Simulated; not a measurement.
Reactions of CH8AlPSi2 (`[AlH2][PH][SiH]1C[SiH2]1`).

Isolated molecules relaxed with PBE0-D4/def2-TZVP; ΔE leaves out vibrations. CCSD(T)/CBS adds triple-zeta CCSD(T) − MP2 to the extrapolated MP2 energy (def2 sets, frozen cores). This one scheme is used for every species, atoms too. For atomizations the MP2-based limit and the directly extrapolated one differ by several kJ/mol either way, and by 10 to 25 for some Ge, Se and Sn compounds, so smaller differences from it don't rank the levels. No spin–orbit coupling; open shells (•) take unrestricted orbitals. Spin–orbit coupling would lower the free atoms: a little for Al, C, Si. Each species was taken in one conformer, which may not be the lowest.

**Question.** Order these by ΔE at CCSD(T)/CBS, lowest first. (Estimate.)
A. `[AlH2][PH][SiH]1C[SiH2]1` → Al• + C• + 8 H• + P• + 2 Si•
B. `[AlH2][PH][SiH]1C[SiH2]1` + `C[SiH2]N` → `C[SiH2]N[PH][AlH2]` + `C1[SiH2][SiH2]1`
C. `[AlH2][PH][SiH]1C[SiH2]1` + NH₃ → `N[PH][AlH2]` + `C1[SiH2][SiH2]1`
D. `[AlH2][PH][SiH]1C[SiH2]1` + `C#C[SiH3]` → `C#C[SiH2][PH][AlH2]` + `C1[SiH2][SiH2]1`

**Answer.** D (+6.2 kcal/mol), B (+31.2 kcal/mol), C (+34.5 kcal/mol), A (+947.0 kcal/mol).

Largest T1 diagnostic: 0.018, for Al•.

Wall-clock times of runs on species here (4 to 14 atoms): PBE0-D4/def2-TZVP relaxation (8 runs), 2.4 to 70 s each; PBE0-D4/def2-TZVP vibrational analysis (8 runs), 7.5 s to 4.7 min each. They ran on 2 to 4 threads of various AMD EPYC and Arm Neoverse processors (where recorded). Some hosts were shared with other jobs. The program was a development build.
